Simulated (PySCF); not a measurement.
`ClC([C@@H]1[C@@H](F)[C@@H]1Br)Cl`, C4H4BrCl2F

Cartesian coordinates in Å; atom numbers follow the order of the lines, from 1:
```xyz
12

F     1.2225   -0.7843   -2.0294
C     0.8396   -0.6941   -0.7342
C     1.1908    0.5509    0.0109
Br    1.7252    0.4004    1.8416
C    -0.2399    0.2932   -0.3898
C    -1.2862   -0.0620    0.6232
Cl   -2.5362   -1.0846   -0.1322
Cl   -2.0340    1.4249    1.2636
H     0.8780   -1.6624   -0.2493
H     1.7365    1.3337   -0.4964
H    -0.6129    0.8995   -1.2080
H    -0.8822   -0.6159    1.4739
```

Theory: TDDFT CAM-B3LYP/def2-SVPD circular dichroism and optical rotation, one conformer, gas phase (PySCF 2.14.0). Geometry: GFN2-xTB.

The molecule is flexible and this is one conformer; a measurement averages over conformers. The calculation is non-relativistic, which matters for the atoms heavier than Zn.

Problem. Draw the ECD and absorption spectra from the lowest 8 states, each a Gaussian of half-width 0.35 eV at 1/e height.

Solution. 
```
E (eV)  λ (nm)  Δε (L mol⁻¹ cm⁻¹)  ε (L mol⁻¹ cm⁻¹)
  5.41     229              +0.05               4.3
  5.56     223              +0.15              14.4
  5.71     217              +0.33              37.2
  5.86     212              +0.54              76.6
  6.01     206              +0.68               124
  6.16     201              +0.69               154
  6.31     196              +0.58               151
  6.46     192              +0.55               155
  6.61     188              +0.95               258
  6.76     183              +2.17               520
  6.91     179              +4.18               899
  7.06     176              +6.44              1360
  7.21     172              +8.48              2040
  7.36     168             +10.44              3020
```
Δε uses R in velocity form, ε uses f in length form. Only the states computed contribute, so the short-wavelength end is incomplete.

Cost: the PySCF run behind this (12 atoms in its input) needed 2.2 min (wall time) on one thread of Arm Neoverse V2, with a peak memory of 1.2 GiB. The host was shared with other jobs.
